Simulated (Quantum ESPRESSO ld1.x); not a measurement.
Input file for ld1.x (Quantum ESPRESSO 7.5):

```
 &input
    zed=93.0,
    iswitch=1,
    rel=1,
    dft='PZ',
    config='[Rn] 5f4 6d1 7s1',
    verbosity='high',
    prefix='ld1',
    max_out_wfc=37,
    file_charge='ld1.rho',
 /
```

Command: `OMP_NUM_THREADS=1 ld1.x < ld1.in > ld1.out`

Output:

```
     Program LD1 v.7.5 starts

     --------------------------- All-electron run ----------------------------

     scalar relativistic calculation

     atomic number is 93.00
     dft =PZ   lsd =0 sic =0 latt =0  beta=0.20 tr2=1.0E-14
     Exchange-correlation= PZ
                           (   1   1   0   0   0   0   0)
     mesh =2143 r(mesh) =  99.82319 a.u. xmin = -8.00 dx = 0.00800
     1 Ry =  13.60569312 eV, c = 137.03599908

     n l     nl                  e(Ry)          e(Ha)          e(eV)
     1 0     1S 1( 2.00)   -8757.238800894   -4378.619400447-119148.3037297
     2 0     2S 1( 2.00)   -1644.690361621    -822.345180811 -22377.1523426
     2 1     2P 1( 6.00)   -1360.748477341    -680.374238670 -18513.9262003
     3 0     3S 1( 2.00)    -417.122016285    -208.561008142  -5675.2341484
     3 1     3P 1( 6.00)    -338.573737042    -169.286868521  -4606.5303657
     4 0     4S 1( 2.00)    -107.335860182     -53.667930091  -1460.3787747
     4 1     4P 1( 6.00)     -81.701176606     -40.850588303  -1111.6011367
     3 2     3D 1(10.00)    -271.741091103    -135.870545551  -3697.2258945
     5 0     5S 1( 2.00)     -24.426395509     -12.213197755   -332.3380414
     5 1     5P 1( 6.00)     -16.430020101      -8.215010051   -223.5418115
     4 2     4D 1(10.00)     -56.371934385     -28.185967193   -766.9792400
     6 0     6S 1( 2.00)      -4.147733604      -2.073866802    -56.4327906
     5 2     5D 1(10.00)      -8.151435886      -4.075717943   -110.9059352
     4 3     4F 1(14.00)     -29.646919841     -14.823459920   -403.3668934
     6 1     6P 1( 6.00)      -2.231409868      -1.115704934    -30.3598779
     5 3     5F 1( 4.00)      -0.781114885      -0.390557442    -10.6276094
     6 2     6D 1( 1.00)      -0.597638727      -0.298819363     -8.1312891
     7 0     7S 1( 1.00)      -0.715326970      -0.357663485     -9.7325192

     final scf error:  5.7E-15 reached in  27 iterations

     Etot =  -57505.609583 Ry,  -28752.804792 Ha, -782403.676843 eV

     Ekin =   68025.574528 Ry,   34012.787264 Ha,  925535.091549 eV
     Encl = -145919.259097 Ry,  -72959.629549 Ha,-1985332.660015 eV
     Eh   =   21321.826274 Ry,   10660.913137 Ha,  290098.225104 eV
     Exc  =    -933.751288 Ry,    -466.875644 Ha,  -12704.333481 eV

     normalization and overlap integrals

     s(1S/1S) =  1.000000  <r> =   0.0134  <r2> =    0.0003  r(max) =   0.0079
     s(1S/2S) = -0.055691
     s(1S/3S) = -0.024320
     s(1S/4S) = -0.012379
     s(1S/5S) = -0.006262
     s(1S/6S) = -0.002813
     s(1S/7S) = -0.001004
     s(2S/2S) =  1.000000  <r> =   0.0564  <r2> =    0.0038  r(max) =   0.0476
     s(2S/3S) = -0.016057
     s(2S/4S) = -0.007768
     s(2S/5S) = -0.003882
     s(2S/6S) = -0.001739
     s(2S/7S) = -0.000620
     s(2P/2P) =  1.000000  <r> =   0.0527  <r2> =    0.0034  r(max) =   0.0406
     s(2P/3P) = -0.012050
     s(2P/4P) = -0.005560
     s(2P/5P) = -0.002661
     s(2P/6P) = -0.001060
     s(3S/3S) =  1.000000  <r> =   0.1455  <r2> =    0.0243  r(max) =   0.1347
     s(3S/4S) = -0.005778
     s(3S/5S) = -0.002773
     s(3S/6S) = -0.001231
     s(3S/7S) = -0.000438
     s(3P/3P) =  1.000000  <r> =   0.1500  <r2> =    0.0261  r(max) =   0.1380
     s(3P/4P) = -0.004729
     s(3P/5P) = -0.002173
     s(3P/6P) = -0.000859
     s(4S/4S) =  1.000000  <r> =   0.3147  <r2> =    0.1117  r(max) =   0.2998
     s(4S/5S) = -0.002034
     s(4S/6S) = -0.000879
     s(4S/7S) = -0.000312
     s(4P/4P) =  1.000000  <r> =   0.3397  <r2> =    0.1310  r(max) =   0.3196
     s(4P/5P) = -0.001631
     s(4P/6P) = -0.000629
     s(3D/3D) =  1.000000  <r> =   0.1365  <r2> =    0.0218  r(max) =   0.1121
     s(3D/4D) = -0.003478
     s(3D/5D) = -0.001415
     s(3D/6D) = -0.000371
     s(5S/5S) =  1.000000  <r> =   0.6521  <r2> =    0.4753  r(max) =   0.6209
     s(5S/6S) = -0.000586
     s(5S/7S) = -0.000205
     s(5P/5P) =  1.000000  <r> =   0.7353  <r2> =    0.6067  r(max) =   0.6889
     s(5P/6P) = -0.000411
     s(4D/4D) =  1.000000  <r> =   0.3522  <r2> =    0.1427  r(max) =   0.3248
     s(4D/5D) = -0.001187
     s(4D/6D) = -0.000305
     s(6S/6S) =  1.000000  <r> =   1.4340  <r2> =    2.2970  r(max) =   1.3171
     s(6S/7S) = -0.000114
     s(5D/5D) =  1.000000  <r> =   0.8617  <r2> =    0.8431  r(max) =   0.7768
     s(5D/6D) = -0.000192
     s(4F/4F) =  1.000000  <r> =   0.3474  <r2> =    0.1411  r(max) =   0.2812
     s(4F/5F) = -0.000574
     s(6P/6P) =  1.000000  <r> =   1.7771  <r2> =    3.5551  r(max) =   1.5705
     s(5F/5F) =  1.000000  <r> =   1.3972  <r2> =    2.4279  r(max) =   1.0196
     s(6D/6D) =  1.000000  <r> =   2.9100  <r2> =    9.8517  r(max) =   2.3057
     s(7S/7S) =  1.000000  <r> =   3.6669  <r2> =   15.0318  r(max) =   3.2524

     ------------------------ End of All-electron run ------------------------
```

Run on one thread of a shared host, so times are rough (Intel(R) Xeon(R) Processor @ 2.60GHz): 0.52 s of CPU time, 1.6 s wall, 27 iterations on 2143 mesh points.
